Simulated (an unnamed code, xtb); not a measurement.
## Relative energy of two isomers of C3H7ClGeSi

We compare a, `C#CC[SiH2][GeH2][Cl]`, a singlet, with b, `[CH3][Ge@H]([Cl])[C]#C[SiH3]`, a singlet. Both are isolated molecules in the gas phase, relaxed with PBE-D3(BJ)/def2-SVP; each stands in its lowest conformer found.

a (Å):

| atom | x (Å) | y (Å) | z (Å) |
| --- | --- | --- | --- |
| C | -0.9997 | -2.7338 | -0.7547 |
| C | -0.7176 | -1.8849 | 0.0816 |
| C | -0.3174 | -0.8317 | 0.9994 |
| Cl | 2.1750 | 2.1526 | -2.6088 |
| Ge | 0.7008 | 0.6256 | -2.0299 |
| Si | 1.1766 | 0.1264 | 0.2625 |
| H | -1.2645 | -3.4976 | -1.4719 |
| H | -1.1477 | -0.1110 | 1.1658 |
| H | -0.0391 | -1.2391 | 1.9957 |
| H | 2.4120 | -0.7263 | 0.3345 |
| H | 1.4012 | 1.4038 | 1.0249 |
| H | 0.8999 | -0.5620 | -3.0050 |
| H | -0.7004 | 1.2595 | -2.2459 |

b (Å):

```json
{"atom": "C", "x (Å)": "-3.4388", "y (Å)": "3.0090", "z (Å)": "-0.3947"}
{"atom": "C", "x (Å)": "-1.0463", "y (Å)": "0.9523", "z (Å)": "-0.1012"}
{"atom": "C", "x (Å)": "0.0658", "y (Å)": "0.7887", "z (Å)": "0.4142"}
{"atom": "Cl", "x (Å)": "-4.1193", "y (Å)": "-0.2588", "z (Å)": "-0.0730"}
{"atom": "Ge", "x (Å)": "-2.7601", "y (Å)": "1.2479", "z (Å)": "-0.8885"}
{"atom": "Si", "x (Å)": "1.7158", "y (Å)": "0.5260", "z (Å)": "1.1831"}
{"atom": "H", "x (Å)": "-2.7610", "y (Å)": "3.7917", "z (Å)": "-0.7884"}
{"atom": "H", "x (Å)": "-3.4846", "y (Å)": "3.0873", "z (Å)": "0.7078"}
{"atom": "H", "x (Å)": "-4.4523", "y (Å)": "3.1526", "z (Å)": "-0.8149"}
{"atom": "H", "x (Å)": "-2.6760", "y (Å)": "0.9985", "z (Å)": "-2.4130"}
{"atom": "H", "x (Å)": "1.7322", "y (Å)": "-0.7986", "z (Å)": "1.8908"}
{"atom": "H", "x (Å)": "1.9921", "y (Å)": "1.6247", "z (Å)": "2.1699"}
{"atom": "H", "x (Å)": "2.7736", "y (Å)": "0.5381", "z (Å)": "0.1164"}
```

Runs give these differences E(b) − E(a): GFN2-xTB +3.1 kcal/mol; HF/STO-3G −20.6 kcal/mol (at GFN2-xTB geometries); r2SCAN-D4/def2-SVP −12.5 kcal/mol (at GFN2-xTB geometries).

Problem. Which of the two would you expect CCSD(T)/def2-SVP + ΔMP2/def2-TZVPP electronic energies to favour?

Solution. Structure b; the calculation gives E(b) − E(a) = −16.5 kcal/mol.

How the difference moves with the method:

```tsv
level	geometry	E(b) − E(a) (kcal/mol)	departure from the last row (kcal/mol)	job, with rough time for the two
GFN2-xTB	GFN2-xTB	+3.1	+19.6	optimisation
HF/STO-3G	GFN2-xTB	−20.6	−4.1	single point, 0.56 s
r2SCAN-D4/def2-SVP	GFN2-xTB	−12.5	+4.0	single point, 4.3 s
PBE-D3(BJ)/def2-SVP	PBE-D3(BJ)/def2-SVP	−8.1	+8.4	optimisation, 47 s
HF/def2-SVP	PBE-D3(BJ)/def2-SVP	−15.9	+0.6	part of the CCSD(T) run
MP2/def2-SVP	PBE-D3(BJ)/def2-SVP	−15.6	+0.9	part of the CCSD(T) run
CCSD(T)/def2-SVP	PBE-D3(BJ)/def2-SVP	−13.9	+2.5	single point
CCSD(T)/def2-SVP + ΔMP2/def2-TZVPP	PBE-D3(BJ)/def2-SVP	−16.5		single point, 73 s
```

As drawn, b has 2 C–Ge, 1 Si–H in place of 1 C–C, 1 Ge–Si, 1 Ge–H.

GFN2-xTB puts the two in the other order. The largest departure from CCSD(T)/def2-SVP + ΔMP2/def2-TZVPP is that of GFN2-xTB, 19.6 kcal/mol. A small imaginary or near-zero mode remains, so no thermal terms are given. The last row adds to CCSD(T) the change of the MP2 difference between the two basis sets, here −2.5 kcal/mol.

The correlated steps freeze 22 core orbitals; the filled d shell of Ge is correlated, in a basis made for valence electrons. Run with the unnamed code, xtb 6.7.1; the last row on 4 threads of Arm Neoverse V1 on a shared host.
